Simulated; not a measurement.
BiBr$_{3}$, triplet, at a GFN2-xTB geometry (such geometries of metal compounds can be far from the true shape) (a higher spin typed on purpose: for a closed-shell molecule this is an excited state) (core potentials on Bi); B3LYP/def2-SVP.

A correct input:

Here is a job for the program.
Input:
```yaml
crystal:
  periodic: [false, false, false]
  atoms:
    - {symbol: Bi, position_ang: [-0.00964922, 0.05196464, -0.00579277]}
    - {symbol: Br, position_ang: [-1.59250448, -2.06023989, 0.19346659]}
    - {symbol: Br, position_ang: [-0.61071188, 3.28891176, -0.36663198]}
    - {symbol: Br, position_ang: [2.22609880, -1.35190231, 0.18690252]}
basis:
  gaussian:
    orbitals: def2-SVP
hamiltonian:
  xc: b3lyp
magnetization: {spin_polarized: true, initial_magnetization: 2}
```

It converges to -7936.36183 Eh.

Edit:
```diff
 magnetization: {spin_polarized: true, initial_magnetization: 2}
+accuracy: tight
```

Q: Predict the outcome of the edited job.

A: accuracy has a value that isn't offered. The program stops before any SCF cycle: `Error: YAML parse error: error: line 14 column 1: unknown variant 'tight', expected one of low, medium, high`.

Edit:
Input:
```diff
 hamiltonian:
-  xc: b3lyp
+  xc: b3yp
 magnetization: {spin_polarized: true, initial_magnetization: 2}
```

Q: What does the program do after this edit?

A: The functional is misspelt as b3yp. The program stops before any SCF cycle: `Error: YAML parse error: error: line 12 column 7: hamiltonian.xc: unknown variant 'b3yp', expected one of 'lda', 'lda-pw', 'pw92', 'pbe', 'pbesol', 'rpbe', 'revpbe', 'blyp', 'pbe0', 'revpbe0', 'b3lyp', 'b3lyp5', 'hse06', 'wpbeh', 'hiss', 'lc_wpbe', 'cam_b3lyp'`.

Edit:
```diff
   xc: b3lyp
+total_charge: 1
 magnetization: {spin_polarized: true, initial_magnetization: 2}
```

Q: Predict the outcome of the edited job.

A: The charge was typed as 1. The program stops before any SCF cycle: `Error: a molecule whose nuclei and cores have a total charge of 128 cannot have a net charge of 1 together with 2 unpaired electrons`.
